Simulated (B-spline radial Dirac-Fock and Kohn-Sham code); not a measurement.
## X-ray scattering factor of Fm⁸⁸⁺

System: fermium as Fm⁸⁸⁺, 1s2 2s2 2p6 3s2.

Input of the calculation (task.json; shells as n, l, electrons):

```json
{"items": [{
  "Z": 100,
  "q": 88,
  "cfg": [[1, 0, 2], [2, 0, 2], [2, 1, 6], [3, 0, 2]],
  "A": 257,
  "rrms": 5.8852,
  "do": ["scatter"],
  "s": [0.0, 0.05, 0.1, 0.15, 0.2, 0.25, 0.3, 0.35, 0.4, 0.45, 0.5, 0.6, 0.7, 0.8, 0.9, 1.0, 1.1, 1.2, 1.4, 1.6, 1.8, 2.0, 2.5, 3.0, 3.5, 4.0, 5.0, 6.0],
  "pz": [0, 0.1, 0.2, 0.3, 0.4, 0.5, 0.6, 0.8, 1.0, 1.2, 1.4, 1.6, 1.8, 2.0, 2.5, 3.0, 4.0, 5.0, 7.0, 10.0, 15.0, 20.0, 30.0, 40.0, 60.0, 100.0],
  "hv_scatter": [2000, 8047.8, 17479.3, 20000, 30000, 50000, 200000, 500000]
}]}
```

Command: `python xray_run.py task.json out`

Calculated with a radial finite-basis atomic code, using configuration-average Dirac-Fock orbitals. f₀ is the Fourier transform of the spherical electron density, S the Waller-Hartree incoherent function, and s = sin θ/λ.

| s (Å⁻¹) | f₀ | S |
| --- | --- | --- |
| 0 | 12.000 | 0.000 |
| 0.05 | 11.999 | 0.002 |
| 0.1 | 11.996 | 0.007 |
| 0.15 | 11.991 | 0.015 |
| 0.2 | 11.984 | 0.027 |
| 0.25 | 11.974 | 0.042 |
| 0.3 | 11.963 | 0.060 |
| 0.35 | 11.950 | 0.082 |
| 0.4 | 11.935 | 0.106 |
| 0.45 | 11.917 | 0.134 |
| 0.5 | 11.898 | 0.165 |
| 0.6 | 11.854 | 0.235 |
| 0.7 | 11.802 | 0.316 |
| 0.8 | 11.743 | 0.408 |
| 0.9 | 11.676 | 0.509 |
| 1 | 11.603 | 0.618 |
| 1.1 | 11.524 | 0.735 |
| 1.2 | 11.438 | 0.859 |
| 1.4 | 11.249 | 1.121 |
| 1.6 | 11.040 | 1.397 |
| 1.8 | 10.814 | 1.680 |
| 2 | 10.574 | 1.965 |
| 2.5 | 9.933 | 2.650 |
| 3 | 9.267 | 3.272 |
| 3.5 | 8.612 | 3.830 |
| 4 | 7.990 | 4.340 |
| 5 | 6.881 | 5.282 |
| 6 | 5.944 | 6.151 |

f₀ starts at the number of electrons, 12, and has fallen to half at s ≈ 5.94 Å⁻¹. The sum of ⟨r²⟩ over the electrons is 0.05588 bohr².
